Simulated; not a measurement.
Calculated with an electronic-structure code (gas phase, PBE0-D4/def2-TZVP geometries, no zero-point term in ΔE). CCSD(T)/CBS is the MP2 limit (def2-TZVPP, def2-QZVPP) plus CCSD(T) − MP2 in def2-TZVPP, frozen cores. Functionals use def2-TZVPP. B3LYP here is the variant with VWN-RPA as its local correlation; programs differ in this. For Ge outer-core shells are correlated without core-valence functions, which leaves a few kJ/mol of doubt a bond. Scalar relativity is left out up to krypton. One conformer a species, not always the lowest.

Reaction (redistribution): `C[O][GeH]([F])[S]C` + `[OH][Ge][SH]` → `C[O][GeH]([OH])[F]` + `C[S][Ge][SH]`

```json
{"species": "`C[O][GeH]([F])[S]C`", "B3LYP energy (Eh)": "-2730.95491"}
{"species": "`[OH][Ge][SH]`", "B3LYP energy (Eh)": "-2551.79304"}
{"species": "`C[O][GeH]([OH])[F]`", "B3LYP energy (Eh)": "-2368.66957"}
{"species": "`C[S][Ge][SH]`", "B3LYP energy (Eh)": "-2914.08183"}
```

(1) Work out ΔE.

Largest T1 diagnostic among the species: 0.015.

Results:

(1) ΔE = (-2368.66957) + (-2914.08183) − (-2730.95491) − (-2551.79304) = -0.00345 Eh = -9.1 kJ/mol. CCSD(T)/CBS gives -12.4 kJ/mol.

Wall-clock times of runs on species here (5 to 13 atoms): PBE0-D4/def2-TZVPP single point (4 runs), 2.2 to 5 s each on 2 threads, plus one NVIDIA H100 GPU for one of the runs; PBE0-D4/def2-TZVP vibrational analysis, 52 s on 2 threads. The processor was AMD EPYC 7R13 (where recorded). Some hosts and some GPUs were shared, and the program was a development build.
